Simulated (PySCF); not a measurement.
C2H6AlF3S: core ionisation energies

Al(SMe2)F3, C₂H₆AlF₃S.
Cartesian coordinates in Å at the PBE0-D3(BJ)/def2-SVP level; atoms count from 1:
```
atom  x, y, z in Å
Al1    0.4643    0.7045   -1.6924
S2     0.4340    0.6505    0.7026
C3     0.9827   -1.0661    0.8659
C4    -1.3612    0.4679    0.8451
H5     0.4658   -1.6818    0.1177
H6     0.7957   -1.4178    1.8889
H7     2.0623   -1.0668    0.6636
H8    -1.7091   -0.2651    0.1046
H9    -1.6220    0.1681    1.8685
H10   -1.7910    1.4534    0.6217
F11    2.0882    0.6530   -2.0489
F12   -0.4093    2.0855   -2.0093
F13   -0.3698   -0.7376   -1.9056
```

Method used: delta-SCF UKS SCAN, pcX-2 on the ionised atom, pcseg-1 elsewhere, spin-free X2C in PySCF 2.14.0. These are vertical core ionisation energies against the vacuum level, from separate self-consistent calculations with and without the core hole.

Question: What binding energy does each computed site have?

Answer: 
```
    atom(s)   bonded to  level  binding energy (eV)  count
         S2  2 C and Al   S 1s              2479.00      1
        Al1   3 F and S  Al 1s              1567.97      1
F11/F12/F13          Al   F 1s               691.37      3
      C3/C4   S and 3 H   C 1s               292.37      2
```

Question: Which effective nuclear charge Zeff reproduces each element's mean 1s value in the hydrogen-like formula E = 13.606 eV × Zeff²?

Answer: C (Z = 6): mean 292.4 eV, Zeff = 4.64, Z − Zeff = 1.36; F (Z = 9): mean 691.4 eV, Zeff = 7.13, Z − Zeff = 1.87; Al (Z = 13): mean 1568.0 eV, Zeff = 10.74, Z − Zeff = 2.26; S (Z = 16): mean 2479.0 eV, Zeff = 13.50, Z − Zeff = 2.50. Means run over the listed sites, weighted by atom count.

Topologically equivalent atoms share the value of their first member; where this conformer doesn't relate them by symmetry, their own values could differ. Not every level is listed. Geometry: PBE0-D3(BJ)/def2-SVP; no solvent, vibrations or thermal averaging.

Run time: the PySCF run behind this (13 atoms in its input) took 69 s of wall time on one thread of Intel Xeon at 2.7 GHz, with a peak memory of 0.66 GiB. The host was shared with other jobs, which can slow a run.
